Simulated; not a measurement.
A set of 12 reactions (hydrogenolysis), with CCSD(T)/CBS values in kJ/mol:

```csv
reaction,ΔE
`BC(F)(Cl)[SiH2]N` + H₂ → `BC(F)Cl` + `N[SiH3]`,-16.7
`O[Si@H](Cl)C[Si@@H](O)F` + H₂ → `O[SiH2]C[SiH](O)Cl` + H–F,132.6
`O=C=NB(F)Cl` + H₂ → `O=C=NBCl` + H–F,110.2
`O[SiH]1CO[AsH]1` + H₂ → `C1O[AsH][SiH2]1` + H₂O,68.9
`[OH][GeH]([OH])[GeH3]` + H₂ → `[OH][GeH2][OH]` + GeH₄,8.4
`[AlH2][SiH]1C[SiH2]1` + H₂ → `C1[SiH2][SiH2]1` + `[AlH3]`,38.3
`F[Si]1([GeH3])CO1` + H₂ → `[GeH3][SiH]1CO1` + H–F,120.8
`O=C=N[Si](F)(Cl)Cl` + H₂ → `O=C=N[SiH](F)Cl` + HCl,74.2
`C#C[SiH](OC)OC` + H₂ → `CO[SiH2]OC` + `C#C`,26.5
`NC(O)BF` + H₂ → `OCBF` + NH₃,-76.8
`[OH][GaH][Si](F)(F)F` + H₂ → `F[SiH](F)F` + `[OH][GaH2]`,-16.3
`[AlH2][CH]1C[SiH2]1` + H₂ → `C1C[SiH2]1` + `[AlH3]`,14.3
```

Calculated with an electronic-structure code (gas phase, PBE0-D4/def2-TZVP geometries, no zero-point term in ΔE). CBS: MP2 limit from def2 TZ/QZ plus the TZ coupled-cluster correction, frozen cores. This one scheme is used for every species. DFT in def2-TZVPP. B3LYP here is the variant with VWN-RPA as its local correlation; programs differ in this. For As, Ga, Ge outer-core shells are correlated without core-valence functions, which leaves a few kJ/mol of doubt a bond. Scalar relativity is left out up to krypton. Each species was taken in one conformer, which may not be the lowest. Close contacts that the SMILES don't draw, and that count in the energies: Cl···B 2.10 Å in `BC(F)(Cl)[SiH2]N`; Cl···B 2.15 Å in `BC(F)Cl`.

(1) Give the mean, mean absolute and largest difference (level minus CCSD(T)/CBS, kJ/mol) for: PBE-D4, r2SCAN-D4, PBE0-D4, B3LYP-D4, ωB97X-V, PBE, r2SCAN, PBE0, B3LYP, MP2/def2-TZVPP, CCSD/def2-TZVPP, CCSD(T)/def2-TZVPP, MP2/def2-QZVPP, HF/CBS(def2). (Estimate.)

The largest T1 diagnostic in the set is 0.016, for `O=C=NBCl` (customary mark 0.02).

CCSD(T)/CBS is a level of theory with its own doubt, and the functionals carry their triple-zeta basis error, so these figures describe this set and don't rank the functionals.

Results:

(1) Computed: 
| level | mean | mean absolute | largest |
| --- | --- | --- | --- |
| PBE-D4 | 5.7 | 7.3 | 22.8 |
| r2SCAN-D4 | 7.3 | 7.3 | 15.2 |
| PBE0-D4 | 0.7 | 3.7 | 10.7 |
| B3LYP-D4 | 1.6 | 3.9 | 7.9 |
| ωB97X-V | -1.7 | 5.0 | -15.8 |
| PBE | 0.5 | 5.9 | 15.3 |
| r2SCAN | 5.9 | 5.9 | 14.8 |
| PBE0 | -3.9 | 5.2 | -10.9 |
| B3LYP | -6.7 | 8.5 | -19.6 |
| MP2/def2-TZVPP | 2.9 | 3.7 | 6.2 |
| CCSD/def2-TZVPP | -6.3 | 6.7 | -15.1 |
| CCSD(T)/def2-TZVPP | -1.6 | 2.7 | -4.6 |
| MP2/def2-QZVPP | 3.8 | 4.3 | 7.9 |
| HF/CBS(def2) | -21.0 | 23.5 | -67.5 |

Wall times of runs on species here (2 to 15 atoms): PBE-D4/def2-TZVPP single point (34 runs), 0.1 to 7 s each on 2 to 4 threads, plus one NVIDIA H100 GPU for 4 of the runs; r2SCAN-D4/def2-TZVPP single point (34 runs), 0.2 to 13 s each on 2 to 4 threads, plus one NVIDIA H100 GPU for 4 of the runs; CCSD(T)/def2-TZVPP single point (34 runs), 0.1 s to 8 min each on 2 to 4 threads, plus one NVIDIA H100 GPU for 6 of the runs; PBE0-D4/def2-TZVP vibrational analysis (24 runs), 0.15 s to 6.6 min each on 2 to 4 threads. They ran on various AMD EPYC, Arm Neoverse and Intel Xeon processors (where recorded). Some hosts and some GPUs were shared, so the times are rough. The program was a development build.
